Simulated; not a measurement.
HCl-, multiplicity 2 (lowest of 2S+1 = 2, 4 at CCSD(T)/def2-TZVPP on PBE0 minima; our sources give no spin for the ground state, which may be another), most abundant isotopes (1.0078 and 34.9689 u). Constants from fifth-degree fits in 1/R to seven points on the lowest solution found; no spin–orbit coupling, no relativity up to Kr; the minimum is a shallow well of H···Cl⁻ at long distance, which lies above HCl at its own bond length plus a free electron. The zero-point motion reaches past the fitted points (1.965 to 2.314 Å), so ω_e x_e, α_e and the B₀, fundamental and zero-point energy derived from them are only rough.

Cores are frozen in the correlated methods. CBS(a, b) extrapolates the correlation energy as X⁻³ and adds the Hartree–Fock energy of set b.

The values were computed with an electronic-structure code. Each number belongs to the level named beside it.

| level | r_e (Å) | ω_e (cm⁻¹) | ω_e x_e (cm⁻¹) | α_e (cm⁻¹) |
|---|---|---|---|---|
| PBE/def2-TZVPP | 2.1197 | 599.5 | 29.6 | 0.244 |
| CCSD(T)/CBS(aug-cc-pV(Q+d)Z, aug-cc-pV(5+d)Z) | 2.0577 | 459.9 | 56.6 | 0.0559 |

### Question
Derive the rotational constants, the centrifugal constant, the fundamental, the zero-point energy and the force constant.

### Answer

μ = 0.97959 u.
- PBE/def2-TZVPP: B_e = 16.8576/(μ r_e²) = 3.8300 cm⁻¹; B₀ = B_e − α_e/2 = 3.7079 cm⁻¹; D = 4B_e³/ω_e² = 6.25e-04 cm⁻¹; fundamental ω_e − 2ω_e x_e = 540 cm⁻¹; zero-point energy ω_e/2 − ω_e x_e/4 = 292 cm⁻¹; k = μ(2πcω_e)² = 20.7 N/m
- CCSD(T)/CBS(aug-cc-pV(Q+d)Z, aug-cc-pV(5+d)Z): B_e = 16.8576/(μ r_e²) = 4.0644 cm⁻¹; B₀ = B_e − α_e/2 = 4.0365 cm⁻¹; D = 4B_e³/ω_e² = 1.27e-03 cm⁻¹; fundamental ω_e − 2ω_e x_e = 347 cm⁻¹; zero-point energy ω_e/2 − ω_e x_e/4 = 216 cm⁻¹; k = μ(2πcω_e)² = 12.2 N/m
